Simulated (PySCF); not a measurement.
Structure problem from calculated spectra and properties.

Formula: C5H12Si.

| Property | Result |
| --- | --- |
| NMR, other nuclei | isotropic shieldings of nuclei other than C and H, by class: 403 (1 Si) ppm [GIAO KT3/pcSseg-1] |
| Rotational structure | rotational constants A, B, C: 6.847, 1.596, 1.397 GHz [PBE0-D3(BJ)/def2-SVP] |
| Dipole | 0.49 D [CAM-B3LYP/def2-SVPD] |
| 1H NMR | chemical shifts (computed TMS as zero) by class: 4.71 (1 H), 4.54 (1 H), 2.24 (1 H), 1.37 (2 H), 1.31 (2 H), 0.92 (3 H), 0.81 (2 H) ppm [GIAO KT3/pcSseg-1] |
| 13C NMR | chemical shifts (computed TMS as zero) by class: 43.3 (1 C), 40.2 (1 C), 18.4 (2 C), 14.4 (1 C) ppm [GIAO KT3/pcSseg-1] |
| UV, strongest line | among the 10 lowest singlet transitions: S3 at 7.75 eV (160 nm, f = 0.094) [TDDFT CAM-B3LYP/def2-SVPD] |

The electronic properties come from PySCF, for the isolated species, density fitting. Levels stand in brackets. Geometry: PBE0-D3(BJ)/def2-SVP, one conformer, isolated molecule. Each NMR value is the plain mean over a class of atoms that symmetry, rotation or inversion makes alike.

Task: Give a SMILES that accounts for the data.

Result: Numbering: `[CH3:1][CH2:2][CH:3]1[CH2:4][SiH2:5][CH2:6]1`. Its formula, C5H12Si, gives 1 degree of unsaturation: 1 ring and 0 π bonds in the structure found. 5 carbons fall into 4 classes; from least to most shielded: four-membered-ring carbon [C3] (43.3 ppm), chain CH2 carbon [C2] (40.2 ppm), ring sp3 carbon bound to silicon [C4/C6] (18.4 ppm, 2 C), methyl carbon [C1] (14.4 ppm). Hydrogen classes from least to most shielded: 1 H on an SiH2 silicon, Si5 (4.71 ppm), 1 H on an SiH2 silicon, Si5 (4.54 ppm), 1 H on a four-membered-ring carbon, C3 (2.24 ppm), 2 H on a chain CH2 carbon, C2 (1.37 ppm, a mean of values up to 0.6 ppm apart in this geometry), 2 H on 2 like atoms (sp3 carbon bound to silicon), C4/C6 (1.31 ppm), 3 H on a methyl carbon, C1 (0.92 ppm), 2 H on 2 like atoms (sp3 carbon bound to silicon), C4/C6 (0.81 ppm). The other shieldings belong to: 403 ppm, SiH2 silicon [Si5]. The optimised geometry has point group C1 and is an asymmetric top. Structure: `C(C1C[SiH2]C1)C`. Computed isomers that give other values at the same levels: `C1CC[SiH2]CC1` (rotational constant A: 3.620 GHz; this holds for the one conformer computed); `C/C=C(\C)C[SiH3]` (13C chemical shifts (computed TMS as zero) by class: 131.7 (1 C), 116.5 (1 C), 24.5 (1 C), 18.8 (1 C), 15.9 (1 C) ppm); `C/C=C(/C)C[SiH3]` (13C chemical shifts (computed TMS as zero) by class: 128.3 (1 C), 117.2 (1 C), 27.3 (1 C), 17.3 (1 C), 14.7 (1 C) ppm). The assignments are read from this structure; whether some other isomer fits the data as well wasn't checked.

Shape of the structure used: `[CH3:1][CH2:2][CH:3]1[CH2:4][SiH2:5][CH2:6]1`: C1–C2–C3–C4 179°.

Wall times with 18 atoms in the input: KT3/pcSseg-1 NMR shielding (3 runs), 32 to 72 s each; PBE0-D3(BJ)/def2-SVP geometry optimisation (2 runs), 49 to 96 s each; TDDFT CAM-B3LYP/def2-SVPD, 4.9 min. They ran on one thread of various Arm Neoverse and Intel Xeon processors. This isn't a like-for-like benchmark. The hosts were shared, so the times are rough.
